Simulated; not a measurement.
The numbers below are computed, except where a source is named.
Removal energies from neutral darmstadtium, [Rn] 5f14 6d(3/2: 4, 5/2: 4) 7s2, by Delta-SCF beside the eigenvalue of the level emptied. Level of theory: Dirac Kohn-Sham, PBE, spin-unpolarised, spherical densities, finite nucleus; Fermi nuclear charge, rms radius of each element as measured or else 0.836 A^(1/3) + 0.57 fm (a radial shooting solver on a logarithmic mesh with Libxc functionals). Sub-shells are occupied by j as written (lower j first in brackets).

| removed from | final configuration | Delta-SCF (eV) | -eigenvalue (eV) |
|---|---|---|---|
| 6d5/2 | [Rn] 5f14 6d(3/2: 4, 5/2: 3) 7s2 | 10.197 | 5.579 |
| 7s1/2 | [Rn] 5f14 6d(3/2: 4, 5/2: 4) 7s1 | 12.294 | 8.438 |
| 6d3/2 | [Rn] 5f14 6d(3/2: 3, 5/2: 4) 7s2 | 12.917 | 8.069 |
| 6p3/2 | [Hg] 5f14 6p(1/2: 2, 3/2: 3) 6d(3/2: 4, 5/2: 4) 7s2 | 52.143 | 46.372 |

Time and hardware: 5 timed runs behind this took 0.17 to 0.2 s of wall time each (median 0.17 s), on one thread (processor not recorded).
